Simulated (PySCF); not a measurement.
# CBrCl3: calculation against experiment

**The experiment to reproduce.**

From Wang, Chong, Molecules 2025, 30, 2887 (The role of exchange energy in modeling core-electron binding energies of strongly polar bonds), for the gas: C 1s binding energy of C2 295.91 eV.

The results are set against them at the end.

CBrCl₃.
Atom-mapped SMILES: `[Cl:1][C:2]([Cl:3])([Cl:4])[Br:5]`

Geometry (PBE0-D3(BJ)/def2-SVP, Å), atoms numbered from 1 in this order:
```xyz
5
CBrCl3 angstrom
Cl    -0.7855   -0.1160   -1.5930
C     -0.0392   -0.0066    0.0043
Cl    -0.2881   -1.5186    0.8828
Cl    -0.7582    1.3312    0.9064
Br     1.8710    0.3101   -0.2005
```

Runs made with PySCF (gas phase, on this PBE0-D3(BJ)/def2-SVP geometry; non-relativistic but for the core-level run):

```
                                                                          level                            job  basis functions  wall time
delta-SCF UKS SCAN, pcX-2 on the ionised atom, pcseg-1 elsewhere, spin-free X2C  ΔSCF core ionisation, 3 holes              137       13 s
```

Hardware: one thread of an Arm Neoverse V2, no GPU, on a shared host.

Results beside the measurements:

**Core binding energies.** Delta-SCF UKS SCAN, pcX-2 on the ionised atom, pcseg-1 elsewhere, spin-free X2C (PySCF 2.14.0).

| level and atom | computed (eV) | measured (eV) | computed − measured (eV) |
| --- | --- | --- | --- |
| C 1s, C2 | 296.44 | 295.91 | +0.53 |

Sources, in the order of the opening: Wang, Chong, Molecules 2025, 30, 2887 (The role of exchange energy in modeling core-electron binding energies of strongly polar bonds). The computed values are vertical, without vibrational structure; measured positions hang on the energy calibration. 

No measured geometry was used, and the causes of the misses weren't examined.
